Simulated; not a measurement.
Reactions of `B[SiH2]COC`.

Gas-phase electronic energies from the program, PBE0-D4/def2-TZVP geometries. CBS: MP2 limit from def2 TZ/QZ plus the TZ coupled-cluster correction, frozen cores. This one scheme is used for every species. DFT in def2-TZVPP. B3LYP here is the variant with VWN-RPA as its local correlation; programs differ in this. One conformer a species, not always the lowest. Close contacts that the SMILES don't draw, and that count in the energies: Cl···B 2.22 Å in `B[SiH2]CCl`.

```csv
reaction,ωB97X-V (kJ/mol),B2PLYP (kJ/mol),MP2/CBS(def2) (kJ/mol),B3LYP-D4 (kJ/mol),CCSD(T)/CBS(def2) (kJ/mol)
`B[SiH2]COC` + `OBF` → `B[SiH2]OBF` + `COC`,-100,-105,-102,-102,-101
`B[SiH2]COC` + HCl → `B[SiH2]CCl` + CH₃OH,-17,-17,-32,-16,-23
`B[SiH2]COC` + H–F → `B[SiH2]F` + `COC`,-146,-153,-141,-147,-141
`B[SiH2]COC` + `C=N` → `B[SiH2]N=C` + `COC`,-50,-55,-55,-54,-50
```

Largest T1 diagnostic: 0.013, for `B[SiH2]N=C`.

Wall-clock times of runs on species here: PBE0-D4/def2-TZVP vibrational analysis (10 runs), 1.2 s to 2.9 min each. They ran on 2 to 4 threads of various AMD EPYC, Arm Neoverse and Intel Xeon processors (where recorded). Some shared hosts; development build.
